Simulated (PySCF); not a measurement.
Work out the structure from these simulated measurements.

Formula: C7H14O2.

| Property | Result |
| --- | --- |
| 13C NMR | chemical shifts (computed TMS as zero) by class: 185.6 (1 C), 53.8 (1 C), 45.9 (1 C), 37.7 (1 C), 27.2 (2 C), 12.5 (1 C) ppm [GIAO PBE0/pcSseg-1] |
| Dipole | 1.85 D [PBE0/pcSseg-1] |
| Rotational structure | rotational constants A, B, C: 2.073, 1.267, 1.154 GHz [GFN2-xTB] |
| NMR, other nuclei | isotropic shieldings of nuclei other than C and H, by class: -113 (1 O), 155 (1 O) ppm [GIAO PBE0/pcSseg-1] |
| 1H NMR | chemical shifts (computed TMS as zero) by class: 3.86 (3 H), 1.59 (2 H), 1.18 (6 H), 0.86 (3 H) ppm [GIAO PBE0/pcSseg-1] |

Electronic properties: PySCF, gas phase, density fitting. Levels stand in brackets. Isolated species at its GFN2-xTB geometry (one conformer only). Each NMR value is the plain mean over a class of atoms that symmetry, rotation or inversion makes alike.

Question: What is the compound? Reason from the data.

Answer: Numbering: `[CH3:1][CH2:2][C:3]([CH3:4])([CH3:5])[C:6](=[O:7])[O:8][CH3:9]`. Its formula, C7H14O2, gives 1 degree of unsaturation: 0 rings and 1 π bond in the structure found. 7 carbons fall into 6 classes; from least to most shielded: ester carbonyl carbon [C6] (185.6 ppm), methoxy carbon [C9] (53.8 ppm), sp3 carbon next to a carbonyl [C3] (45.9 ppm), chain CH2 carbon [C2] (37.7 ppm), methyl carbon [C4/C5] (27.2 ppm, 2 C, up to 7.1 ppm apart in this geometry), methyl carbon [C1] (12.5 ppm). Hydrogen classes from least to most shielded: 3 H on a methoxy carbon, C9 (3.86 ppm), 2 H on a chain CH2 carbon, C2 (1.59 ppm, a mean of values up to 0.9 ppm apart in this geometry), 6 H on 2 methyl carbons, C4/C5 (1.18 ppm, a mean of values up to 1.4 ppm apart in this geometry), 3 H on a methyl carbon, C1 (0.86 ppm, a mean of values up to 0.6 ppm apart in this geometry). The other shieldings belong to: -113 ppm, ester carbonyl oxygen [O7]; 155 ppm, ester single-bonded oxygen [O8]. The optimised geometry has point group C1 and is an asymmetric top. Structure: `CCC(C)(C)C(=O)OC`. Computed isomers that give other values at the same levels: `COC(C)(OC)C1CC1` (13C chemical shifts (computed TMS as zero) by class: 103.4 (1 C), 50.5 (2 C), 26.6 (1 C), 20.6 (1 C), 3.4 (2 C) ppm); `CC(=O)[C@H](C)OC(C)C` (13C chemical shifts (computed TMS as zero) by class: 218.3 (1 C), 83.4 (1 C), 72.9 (1 C), 27.3 (1 C), 26.2 (1 C), 22.7 (1 C), 20.7 (1 C) ppm); `CCOC(=O)[C@@H](C)CC` (13C chemical shifts (computed TMS as zero) by class: 184.7 (1 C), 62.9 (1 C), 47.0 (1 C), 33.2 (1 C), 21.2 (1 C), 16.9 (1 C), 15.5 (1 C) ppm). The assignments are read from this structure; whether some other isomer fits the data as well wasn't checked.

Conformer computed: `[CH3:1][CH2:2][C:3]([CH3:4])([CH3:5])[C:6](=[O:7])[O:8][CH3:9]`: C1–C2–C3–C4 61°, C2–C3–C6–O7 124°, C3–C6–O8–C9 -179°.

Cost: 4 timed runs behind this (PBE0/pcSseg-1 NMR shielding; inputs of 23 atoms) took 51 s to 2.8 min of wall time each, on one thread (processor not recorded).
